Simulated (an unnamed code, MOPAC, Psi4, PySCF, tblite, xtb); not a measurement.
Dimer BeF2 ··· C2H4 (SMILES [F][Be][F] and C=C), singlet at R = 2.64 Å between the centres of mass, closest contact 2.72 Å (lowest of the rigid-body minima from ten starts at GFN2-xTB). Geometry in Å and degrees:

```
C
C 1 1.3246
H 1 1.0833 2 121.73
H 2 1.0833 1 121.73 3 -180.00
H 2 1.0833 4 116.54 1 180.00
H 1 1.0833 3 116.54 2 -180.00
Be 1 2.7240 3 97.32 6 102.04
F 7 1.3803 1 90.00 3 30.95
F 7 1.3803 1 90.00 3 -149.05
```

GFN2-xTB (tblite); SAPT0/jun-cc-pVDZ, frozen core (Psi4); PBE/def2-TZVP, counterpoise-corrected (Psi4); PBE-D3(BJ)/def2-TZVP, counterpoise-corrected (Psi4); wB97X-D/def2-TZVP, counterpoise-corrected (Psi4); HF/aug-cc-pVTZ, counterpoise-corrected (Psi4); MP2/aug-cc-pVTZ = DF-MP2/aug-cc-pVTZ, frozen core, counterpoise-corrected (Psi4 1.11); SCS-MP2/aug-cc-pVTZ = DF-SCS-MP2/aug-cc-pVTZ, frozen core, counterpoise-corrected in Psi4; RHF/aug-cc-pVDZ, counterpoise-corrected (unnamed code); MP2/aug-cc-pVDZ = MP2 on RHF/aug-cc-pVDZ, frozen core, counterpoise-corrected (unnamed code); CCSD/aug-cc-pVDZ = unnamed code with CCSD on RHF/aug-cc-pVDZ, frozen core, counterpoise-corrected; CCSD(T)/aug-cc-pVDZ = CCSD(T) on RHF/aug-cc-pVDZ, frozen core, counterpoise-corrected (unnamed code); AM1, restricted, heats of formation (MOPAC); PM6, restricted, heats of formation (MOPAC); GFN1-xTB (xtb); RKS-B3LYP/6-31G* = restricted B3LYP/6-31G*, spherical d, no counterpoise correction in PySCF; RHF/STO-3G = restricted Hartree-Fock/STO-3G, no counterpoise correction (PySCF); RKS-BP86/6-31G* = restricted BP86/6-31G*, spherical d, no counterpoise correction (PySCF 2.14.0); RKS-M06-2X/6-31G* = restricted M06-2X/6-31G*, spherical d, no counterpoise correction (PySCF).

Task: What interaction energy does each level give?

Result: 
| method | E_int / kJ/mol |
|---|---|
| RKS-M06-2X/6-31G* | -28.70 |
| GFN2-xTB | -23.12 |
| GFN1-xTB | -18.98 |
| PM6 | -18.18 |
| PBE-D3(BJ)/def2-TZVP | -17.51 |
| RHF/STO-3G | -17.39 |
| wB97X-D/def2-TZVP | -16.36 |
| RKS-B3LYP/6-31G* | -15.12 |
| SAPT0/jun-cc-pVDZ | -12.81 |
| RKS-BP86/6-31G* | -12.55 |
| AM1 | -12.51 |
| MP2/aug-cc-pVTZ | -12.44 |
| PBE/def2-TZVP | -10.70 |
| CCSD(T)/aug-cc-pVDZ | -9.23 |
| SCS-MP2/aug-cc-pVTZ | -8.99 |
| MP2/aug-cc-pVDZ | -8.97 |
| CCSD/aug-cc-pVDZ | -7.58 |
| HF/aug-cc-pVTZ | -0.82 |
| RHF/aug-cc-pVDZ | -0.64 |
